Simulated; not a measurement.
Species: neutral flerovium. Configuration: [Rn] 5f14 6d10 7s2 7p2 (a chosen configuration; the ground configuration is not known).

Calculated with a radial shooting solver on a logarithmic mesh with Libxc functionals: scalar-relativistic Kohn-Sham, RPBE, spin-polarised, spherical densities, finite nucleus; open shells are filled with parallel spins first (spin-orbit coupling, left out, can overturn this in heavy ions); Fermi nuclear charge, rms radius 6.1 fm (estimated from 0.836 A^(1/3) + 0.57 fm).

Energy parts (eV):
total: -1339677.47
kinetic: 1802290.68
electron-nucleus: -3596316.21
Hartree: 473611.67
exchange-correlation: -19263.61

Orbitals (lengths in bohr, moments of r in powers of bohr; <r^-3> diverges for s and p1/2):
orbital	occ.	eigenvalue (eV)	<r^4>	<r^-3>	<r>	<1/r>
1s up	1	-201833.1	5.535e-08	-	0.009468	196.3
1s down	1	-201833.1	5.535e-08	-	0.009468	196.3
2s up	1	-41464.00	6.644e-06	-	0.03979	46.34
2s down	1	-41464.00	6.644e-06	-	0.03979	46.34
2p up	3	-30731.53	8.418e-06	126700	0.04059	32.17
2p down	3	-30731.52	8.418e-06	126700	0.04059	32.17
3s up	1	-11163.68	0.0002379	-	0.1042	16.41
3s down	1	-11163.67	0.0002379	-	0.1042	16.41
3p up	3	-8308.298	0.0003652	33620	0.1145	12.60
3p down	3	-8308.293	0.0003652	33620	0.1145	12.60
3d up	5	-6640.045	0.0002972	2867	0.1059	11.29
3d down	5	-6640.041	0.0002972	2867	0.1059	11.29
4s up	1	-3218.934	0.004426	-	0.2221	7.157
4s down	1	-3218.927	0.004426	-	0.2221	7.157
4p up	3	-2295.949	0.007387	9840	0.2510	5.741
4p down	3	-2295.941	0.007387	9840	0.2510	5.741
4d up	5	-1661.763	0.009010	793.2	0.2595	5.123
4d down	5	-1661.756	0.009010	793.2	0.2595	5.123
4f up	7	-1082.055	0.008092	186.2	0.2458	4.755
4f down	7	-1082.048	0.008091	186.2	0.2458	4.755
5s up	1	-850.7797	0.06312	-	0.4371	3.396
5s down	1	-850.7664	0.06312	-	0.4371	3.396
5p up	3	-542.4455	0.1177	2847	0.5083	2.749
5p down	3	-542.4338	0.1177	2847	0.5083	2.749
5d up	5	-309.9414	0.1993	204.1	0.5719	2.351
5d down	5	-309.9251	0.1993	204.1	0.5718	2.352
6s up	1	-162.1975	1.049	-	0.8828	1.561
6s down	1	-162.1615	1.049	-	0.8829	1.561
5f up	7	-98.3048	0.4496	35.83	0.6724	1.925
5f down	7	-98.2819	0.4496	35.83	0.6724	1.925
6p up	3	-77.3559	2.695	595.2	1.106	1.195
6p down	3	-77.3407	2.683	595.2	1.105	1.195
6d up	5	-17.1074	12.96	25.91	1.552	0.8352
6d down	5	-16.8924	12.19	26.39	1.536	0.8426
7s up	1	-15.6502	43.85	-	2.181	0.5872
7s down	1	-14.8921	41.86	-	2.153	0.5969
7p up	2	-3.5700	383.3	40.29	3.564	0.3522
7p down	0	-2.4523	390.0	40.31	3.582	0.3508

The highest occupied level is 7p up at -3.570 eV. Summed over all electrons, <r^2> = 93.20 bohr^2, which gives a Langevin (diamagnetic) susceptibility term of -73.8 x 10^-6 cm^3/mol. Spin moment in Bohr magnetons: 2.

The run behind this took 0.5 s on one thread (processor not recorded).
